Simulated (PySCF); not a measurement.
C5H11N2, charge -1, singlet, geometry from GFN2-xTB (a state made from the parent by changing its charge) (in this run its highest filled SCF level lies above zero, so its values depend strongly on the basis, on diffuse functions most of all); CCSD(T)/STO-3G in PySCF.

The PySCF input:
```python
from pyscf import gto, scf, cc

mol = gto.Mole()
mol.atom = '''
    C     2.43514295    0.88469439    0.24960164
    C     1.25202252   -0.05707658    0.05223862
    N     1.59908052   -1.26757258   -0.30472766
    N     0.09127460    0.52595407    0.28490719
    C    -1.10958479   -0.23665400    0.14122902
    C    -2.20885540    0.42007346    0.98949263
    C    -1.58345379   -0.30932002   -1.32776609
    H     2.45538335    1.25168778    1.27588481
    H     3.36009280    0.35321257    0.03469764
    H     2.34458646    1.74425018   -0.41447242
    H     0.78004090   -1.87455714   -0.42006049
    H    -1.00531338   -1.29150821    0.49975368
    H    -2.35369294    1.44633356    0.65881731
    H    -1.90553040    0.43844084    2.03408503
    H    -3.15238990   -0.12281531    0.90124306
    H    -2.50955621   -0.88225716   -1.42190283
    H    -1.74677290    0.69874870   -1.70597817
    H    -0.81096246   -0.78050967   -1.93209930
'''
mol.basis = 'sto-3g'
mol.charge = -1
mol.verbose = 4
mol.build()

mf = scf.RHF(mol)
mf.kernel()

mycc = cc.CCSD(mf)
mycc.kernel()
et = mycc.ccsd_t()
print('E(CCSD(T)) = %.10f' % (mycc.e_tot + et))
```

It wrote (shortened):

```
PySCF version 2.14.0

[INPUT] verbose = 4
[INPUT] num. atoms = 18
[INPUT] num. electrons = 56
[INPUT] charge = -1
[INPUT] spin (= nelec alpha-beta = 2S) = 0
[INPUT] symmetry False subgroup None
[INPUT] Mole.unit = angstrom
[INPUT] Symbol           X                Y                Z      unit          X                Y                Z       unit  Magmom
[INPUT]  1 C      2.435142950000   0.884694390000   0.249601640000 AA    4.601753249665   1.671830101039   0.471678739842 Bohr   0.0
[INPUT]  2 C      1.252022520000  -0.057076580000   0.052238620000 AA    2.365979664588  -0.107859104327   0.098716684925 Bohr   0.0
[INPUT]  3 N      1.599080520000  -1.267572580000  -0.304727660000 AA    3.021824233927  -2.395365019208  -0.575851819980 Bohr   0.0
[INPUT]  4 N      0.091274600000   0.525954070000   0.284907190000 AA    0.172483996129   0.993909146400   0.538396560019 Bohr   0.0
[INPUT]  5 C     -1.109584790000  -0.236654000000   0.141229020000 AA   -2.096811365083  -0.447211246283   0.266884168641 Bohr   0.0
[INPUT]  6 C     -2.208855400000   0.420073460000   0.989492630000 AA   -4.174131754767   0.793823791598   1.869870072976 Bohr   0.0
[INPUT]  7 C     -1.583453790000  -0.309320020000  -1.327766090000 AA   -2.992293994005  -0.584530122645  -2.509114267585 Bohr   0.0
[INPUT]  8 H      2.455383350000   1.251687780000   1.275884810000 AA    4.640002062317   2.365347097665   2.411072857393 Bohr   0.0
[INPUT]  9 H      3.360092800000   0.353212570000   0.034697640000 AA    6.349655145123   0.667475021054   0.065569036769 Bohr   0.0
[INPUT] 10 H      2.344586460000   1.744250180000  -0.414472420000 AA    4.430626284764   3.296155132923  -0.783239359986 Bohr   0.0
[INPUT] 11 H      0.780040900000  -1.874557140000  -0.420060490000 AA    1.474063666959  -3.542399599448  -0.793799281851 Bohr   0.0
[INPUT] 12 H     -1.005313380000  -1.291508210000   0.499753680000 AA   -1.899766957561  -2.440596804527   0.944397584944 Bohr   0.0
[INPUT] 13 H     -2.353692940000   1.446333560000   0.658817310000 AA   -4.447835037922   2.733174313167   1.244984282023 Bohr   0.0
[INPUT] 14 H     -1.905530400000   0.438440840000   2.034085030000 AA   -3.600930578033   0.828533109424   3.843863620778 Bohr   0.0
[INPUT] 15 H     -3.152389900000  -0.122815310000   0.901243060000 AA   -5.957153548845  -0.232087299804   1.703102555065 Bohr   0.0
[INPUT] 16 H     -2.509556210000  -0.882257160000  -1.421902830000 AA   -4.742373931101  -1.667224403837  -2.687006924444 Bohr   0.0
[INPUT] 17 H     -1.746772900000   0.698748700000  -1.705978170000 AA   -3.300922382812   1.320443672896  -3.223831515787 Bohr   0.0
[INPUT] 18 H     -0.810962460000  -0.780509670000  -1.932099300000 AA   -1.532496946704  -1.474949513875  -3.651138522464 Bohr   0.0

nuclear repulsion = 306.151706725121
number of shells = 32
number of NR pGTOs = 138
number of NR cGTOs = 46
basis = sto-3g
ecp = {}

******** <class 'pyscf.scf.hf.RHF'> ********
method = RHF
initial guess = minao
damping factor = 0
level_shift factor = 0
DIIS = <class 'pyscf.scf.diis.CDIIS'>
diis_start_cycle = 1
diis_space = 8
diis_damp = 0
SCF conv_tol = 1e-09
SCF conv_tol_grad = None
SCF max_cycles = 50
direct_scf = True
direct_scf_tol = 1e-13
Set gradient conv threshold to 3.16228e-05
Initial guess from minao.
init E= -302.153751385913
  HOMO = -0.178648308195423  LUMO = 0.191331065949205  gap/eV = 10.06765
cycle= 1 E= -300.594753842171  delta_E= 1.56  |g|= 0.592  |ddm|= 5.23
  HOMO = 0.169942851882617  LUMO = 0.656954570784534  gap/eV = 13.25226
cycle= 2 E= -300.711003422017  delta_E= -0.116  |g|= 0.173  |ddm|= 0.976
  HOMO = 0.0864477319816728  LUMO = 0.632175970813619  gap/eV = 14.85002
cycle= 3 E= -300.719812885696  delta_E= -0.00881  |g|= 0.0394  |ddm|= 0.253
  HOMO = 0.0713271438082945  LUMO = 0.611261622282458  gap/eV = 14.69237
cycle= 4 E= -300.720443249646  delta_E= -0.00063  |g|= 0.00711  |ddm|= 0.069
  HOMO = 0.0734312136049302  LUMO = 0.614077637539772  gap/eV = 14.71174
cycle= 5 E= -300.72047300914  delta_E= -2.98e-05  |g|= 0.00197  |ddm|= 0.0174
  HOMO = 0.0734988528103788  LUMO = 0.614067863620093  gap/eV = 14.70963
cycle= 6 E= -300.720475907308  delta_E= -2.9e-06  |g|= 0.000779  |ddm|= 0.00491
  HOMO = 0.0733315927096014  LUMO = 0.613922669564671  gap/eV = 14.71023
cycle= 7 E= -300.720476537827  delta_E= -6.31e-07  |g|= 0.000218  |ddm|= 0.00304
  HOMO = 0.0733266286236418  LUMO = 0.613920199103195  gap/eV = 14.71030
cycle= 8 E= -300.720476590529  delta_E= -5.27e-08  |g|= 4.3e-05  |ddm|= 0.00101
  HOMO = 0.0733279042420163  LUMO = 0.613922003290957  gap/eV = 14.71031
cycle= 9 E= -300.720476592187  delta_E= -1.66e-09  |g|= 1.49e-05  |ddm|= 0.000155
  HOMO = 0.0733286997487732  LUMO = 0.613922428671738  gap/eV = 14.71030
cycle= 10 E= -300.720476592305  delta_E= -1.18e-10  |g|= 4.32e-06  |ddm|= 4.87e-05
  HOMO = 0.0733285752768769  LUMO = 0.613922575692797  gap/eV = 14.71031
Extra cycle  E= -300.720476592311  delta_E= -5.91e-12  |g|= 2e-06  |ddm|= 8.93e-06
converged SCF energy = -300.720476592311

******** <class 'pyscf.cc.ccsd.CCSD'> ********
CC2 = 0
CCSD nocc = 28, nmo = 46
max_cycle = 50
direct = 0
conv_tol = 1e-07
conv_tol_normt = 1e-05
diis_space = 6
diis_start_cycle = 0
diis_start_energy_diff = 1e+09
Init t2, MP2 energy = -301.087645027144  E_corr(MP2) -0.367168434832443
Init E_corr(CCSD) = -0.367168434834197
cycle = 1  E_corr(CCSD) = -0.424258566311204  dE = -0.0570901315  norm(t1,t2) = 0.080902
cycle = 2  E_corr(CCSD) = -0.446603403218703  dE = -0.0223448369  norm(t1,t2) = 0.028077
cycle = 3  E_corr(CCSD) = -0.456386442139031  dE = -0.00978303892  norm(t1,t2) = 0.012231
cycle = 4  E_corr(CCSD) = -0.45849803013452  dE = -0.002111588  norm(t1,t2) = 0.00357361
cycle = 5  E_corr(CCSD) = -0.458307174754667  dE = 0.00019085538  norm(t1,t2) = 0.00106843
cycle = 6  E_corr(CCSD) = -0.458279349656958  dE = 2.78250977e-05  norm(t1,t2) = 0.000228964
cycle = 7  E_corr(CCSD) = -0.458270838288377  dE = 8.51136858e-06  norm(t1,t2) = 9.13474e-05
cycle = 8  E_corr(CCSD) = -0.458269271835329  dE = 1.56645305e-06  norm(t1,t2) = 2.78416e-05
cycle = 9  E_corr(CCSD) = -0.458268543148674  dE = 7.28686655e-07  norm(t1,t2) = 9.61328e-06
cycle = 10  E_corr(CCSD) = -0.458268729633121  dE = -1.86484447e-07  norm(t1,t2) = 2.90721e-06
cycle = 11  E_corr(CCSD) = -0.458268732133396  dE = -2.50027488e-09  norm(t1,t2) = 9.35399e-07
CCSD converged
E(CCSD) = -301.1787453244445  E_corr = -0.4582687321333958
CCSD(T) correction = -0.00940863478334307
E(CCSD(T)) = -301.1881539592
```
